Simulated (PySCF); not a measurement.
Run record: geometry optimisation, ZnMe2(py)2, `[CH3][Zn]([CH3])(<-[n]1ccccc1)<-[n]1ccccc1`.

Method: PBE0-D3(BJ)/def2-SVP geometry optimisation, gas phase (PySCF 2.14.0). Start geometry: GFN2-xTB. The input is one job of a driver script: a line of settings, then coordinates in Å.

Command:
```bash
OMP_NUM_THREADS=2 python probes_run.py task.json out
```

Input:
```
{"job": {"xc": "PBE0", "basis": "def2-SVP", "d3": "d3bj", "grid": 1, "maxiter": 40, "shake": 0.03, "kind": "geom"}, "charge": 0, "multiplicity": 1}
Zn     1.446350    -0.113520     1.009760
C      0.614940    -0.055050     2.909920
H      1.166820     0.534400     3.591470
H      0.654840    -1.032490     3.334970
H     -0.379050     0.364390     2.913960
C      2.954730     0.089430    -0.326740
H      3.587280    -0.842970    -0.378660
H      3.712930     0.887430    -0.086490
H      2.614620     0.301050    -1.272520
N      0.039240     1.639380     0.108770
C      0.274720     2.852800     0.570370
C     -0.303140     4.004360     0.082030
C     -1.339020     3.899280    -0.983020
C     -1.571290     2.607690    -1.421760
C     -0.856530     1.490770    -0.893110
H      1.031630     2.955410     1.360350
H     -0.074180     5.003260     0.466220
H     -1.789290     4.751160    -1.338350
H     -2.246200     2.423530    -2.226450
H     -1.092530     0.536140    -1.230220
N     -0.029210    -1.671210    -0.058310
C     -1.102780    -2.092240     0.504250
C     -1.842560    -3.090600     0.044120
C     -1.396280    -3.871970    -0.965790
C     -0.135550    -3.544090    -1.524790
C      0.448380    -2.354500    -1.040090
H     -1.468670    -1.463350     1.402350
H     -2.769420    -3.356470     0.631080
H     -1.916100    -4.762720    -1.328330
H      0.206220    -4.026510    -2.404030
H      1.397680    -2.073510    -1.457510
```

Output:
```
step   0  E = -2354.17859911  max force = 0.079186
step   1  E = -2354.21878898  max force = 0.039916
step   2  E = -2354.19845161  max force = 0.063927
step   3  E = -2354.22589856  max force = 0.019105
step   4  E = -2354.22767496  max force = 0.014567
step   5  E = -2354.22764897  max force = 0.014211
step   6  E = -2354.22949657  max force = 0.003413
step   7  E = -2354.22964013  max force = 0.002539
step   8  E = -2354.22968521  max force = 0.001972
step   9  E = -2354.22974601  max force = 0.002335
... (7 lines left out)
step  17  E = -2354.23118194  max force = 0.003030
step  18  E = -2354.23163094  max force = 0.002281
step  19  E = -2354.23200627  max force = 0.001472
step  20  E = -2354.23215819  max force = 0.001914
step  21  E = -2354.23204191  max force = 0.002843
step  22  E = -2354.23229728  max force = 0.001232
step  23  E = -2354.23236713  max force = 0.000800
step  24  E = -2354.23241194  max force = 0.000541
step  25  E = -2354.23242622  max force = 0.000612
step  26  E = -2354.23243685  max force = 0.000432
optimisation converged
```

Energies in Eh; «max force» is the largest Cartesian gradient component in Eh/bohr.

Task: Give the first gradient maximum in eV/Å.

Result: With 1 Eh/bohr = 51.422 eV/Å, 4.072 eV/Å.

Task: How much energy does the optimisation release, in eV?

Result: E(step 0) − E(last step) = 0.053838 Eh, which is 1.465 eV.

Main results: final energy -2354.23244 Eh after 26 steps; dipole 7.51 D.

Hardware: 2 threads of an Intel Xeon 6975P-C, shared host with 192 logical CPUs at a one-minute load of 28. Cost: 14 min wall, 31 min CPU, 2.9 GiB resident at most.
Labels such as C1 count atoms from 1, the log's own numbers from 0.
